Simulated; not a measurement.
Input (PBE-QIDH/def2-TZVPD):

Input:
```yaml
crystal:
  periodic: [false, false, false]
  atoms:
    - {symbol: Pb, position_ang: [-0.00000000, -0.00000000, -1.05929191]}
    - {symbol: I, position_ang: [0.00000000, 0.00000000, 1.63890446]}
basis:
  gaussian:
    orbitals: def2-TZVPD
hamiltonian:
  xc: {name: PBE-QIDH}
total_charge: 1
magnetization: {spin_polarized: false}
correlation: {electrons: outside_noble_gas}
```

End of the output:

```
integrals: 0.09 GiB planned
1082 factors; integrals over basis functions are off by at most 4.0e-4 eV
mean field: 0.47 GiB planned
mean field evaluation 1: about -13322.3257 eV, gradient 2.9e1 eV
mean field evaluation 2: about -13322.3471 eV, gradient 2.9e1 eV
mean field evaluation 4: about -13325.3225 eV, gradient 4.2e0 eV
mean field evaluation 8: about -13325.3633 eV, gradient 5.5e-1 eV
mean field evaluation 16: about -13325.3647 eV, gradient 1.5e-4 eV
mean field -13325.36473579 eV, -489.6981217836 hartree, gradient 4.7e-6 eV, S^2 0.000000; 0 other end points of the search recorded, 0 dependent functions left out
18 core orbitals not correlated
reference -13325.36474710 eV, -489.6981221992 hartree; 5, 5 occupied and 92, 92 virtual orbitals, 1082 factors
second order -5.81484852 eV of doubles, -0.00000000 eV of singles
Total energy: -13327.30302994 eV, -489.7693527798 hartree
```
